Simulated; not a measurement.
System: C₄H₈Se₂ (charge 0, singlet). SMILES: [Se]1CCC[Se]C1
Geometry: optimised at B3LYP-D3(BJ)/def2-TZVP.

Quantity: vertical ionisation energy (to the doublet state of charge +1; each state is the SCF solution reached for its spin; for the doublet the Hartree-Fock reference is unstable and T1 is 0.016), in eV. Valence correlation only, unless marked. Open shells are spin-unrestricted. Spin-orbit coupling is left out. Frozen are the shells of the preceding noble gas and the d and f shells that filled before the atom's block. No relativistic terms. 

```tsv
level	program	vertical ionisation energy (eV)
SVWN5/def2-TZVPD	unnamed code	7.74
PBE/def2-TZVPD	unnamed code	[?]
r2SCAN/def2-TZVPD	unnamed code	[?]
B3LYP/def2-TZVPD	unnamed code	7.78
PBE0/def2-TZVPD	unnamed code	7.80
BHLYP/def2-TZVPD	unnamed code	7.91
CAM-B3LYP/def2-TZVPD	unnamed code	8.02
wB97M-V/def2-TZVPD	unnamed code	8.08
wB97X-V/def2-TZVPD	unnamed code	[?]
B2PLYP/def2-TZVPD	unnamed code	7.83
CCSD/aug-cc-pVDZ	unnamed code	7.91
CCSD/aug-cc-pVTZ	unnamed code	[?]
```

Q: Complete the blanks.

A: 
- PBE/def2-TZVPD, vertical ionisation energy (eV): 7.54
- r2SCAN/def2-TZVPD, vertical ionisation energy (eV): 7.67
- wB97X-V/def2-TZVPD, vertical ionisation energy (eV): 8.13
- CCSD/aug-cc-pVTZ, vertical ionisation energy (eV): 8.06
